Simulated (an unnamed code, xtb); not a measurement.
CH6AlGa: which of two structures lies lower

Structure I: a singlet given by its coordinates. Structure II: a singlet given by its coordinates. Both are isolated molecules in the gas phase, relaxed with PBE-D3(BJ)/def2-SVP.

I (Å):

```yaml
atoms:
  - { symbol: C, position_ang: [-0.6536, 0.5672, -0.2731] }
  - { symbol: Al, position_ang: [1.1287, 1.6355, 0.0398] }
  - { symbol: Ga, position_ang: [1.0670, -1.0435, -0.7356] }
  - { symbol: H, position_ang: [-1.0823, 0.3448, -1.2742] }
  - { symbol: H, position_ang: [-1.1320, 1.5426, 0.0081] }
  - { symbol: H, position_ang: [-1.0859, -0.1550, 0.4529] }
  - { symbol: H, position_ang: [2.2543, 0.3727, -0.3229] }
  - { symbol: H, position_ang: [1.2622, 2.7427, -1.1143] }
  - { symbol: H, position_ang: [1.2562, 1.9557, 1.6072] }
```

Close contacts (Å): C1–Al2 2.10, C1–Ga3 2.40, Al2–Ga3 2.79, C1–H4 1.11, C1–H5 1.12, C1–H6 1.11, Al2–H7 1.73, Al2–H8 1.60, Al2–H9 1.60, Ga3–H7 1.89.

II (Å):

```
atom    x (Å)    y (Å)    z (Å)
   C  -1.2148   0.9845  -0.4603
  Al   0.7127   0.8600  -0.1105
  Ga   3.1970   0.7009   0.3402
   H  -1.4221   1.0060  -1.5502
   H  -1.6424   1.9067  -0.0154
   H  -1.7560   0.1171  -0.0290
   H   1.7609  -0.3816  -0.6070
   H   1.9082   1.9685  -0.5886
   H   1.4710   0.8005   1.4087
```

Close contacts (Å): C1–Al2 1.96, Al2–Ga3 2.53, C1–H4 1.11, C1–H5 1.11, C1–H6 1.11, Al2–H7 1.70, Al2–H8 1.70, Al2–H9 1.70, Ga3–H7 2.03, Ga3–H8 2.03, Ga3–H9 2.03.

Energies in hartree; the thermal terms are from PBE-D3(BJ)/def2-SVP harmonic frequencies (ideal gas, rigid rotor, one conformer each, 298.15 K, 1 atm) and include the zero-point energy:

```
                                I            II
E, CCSD(T)/def2-TZVP  −2207.061575  −2207.078728
   zero-point energy      0.054614      0.055120
        H(298 K) − E      0.061990      0.062340
        G(298 K) − E      0.024416      0.025950
```

Q: Work out ΔE, ΔE₀, ΔH and ΔG for I → II in kcal/mol (1 Eh = 627.51 kcal/mol) and the equilibrium ratio [II]/[I].

A: 1. ΔE = −2207.078728 − (−2207.061575) = −0.017153 Eh = −10.76 kcal/mol.
2. ΔE₀ = ΔE + ΔZPE = −0.017153 + (+0.000506) Eh = −10.45 kcal/mol.
3. ΔH = ΔE + (+0.000350) Eh = −10.54 kcal/mol.
4. ΔG = ΔE + (+0.001534) Eh = −9.80 kcal/mol, so ΔS = (ΔH − ΔG)/T = −10.4 J/(mol K).
5. kT = 0.9442 mEh, so K = [II]/[I] = exp(−ΔG/kT) = exp(+16.54) ≈ 1.5 × 10^7.

Structure II is favoured at this temperature. An error of 1 kcal/mol in ΔG would change K by a factor of 5.4. Mirror images and further conformers aren't counted.

Other levels gave ΔE = −13.0 (PBE-D3(BJ)/def2-SVP); −9.5 (HF/def2-TZVP); −10.6 (MP2/def2-TZVP) kcal/mol. The correlated steps freeze 15 core orbitals; the filled d shell of Ga is correlated, in a basis made for valence electrons. Programs: unnamed code.

The unnamed code was a development build.
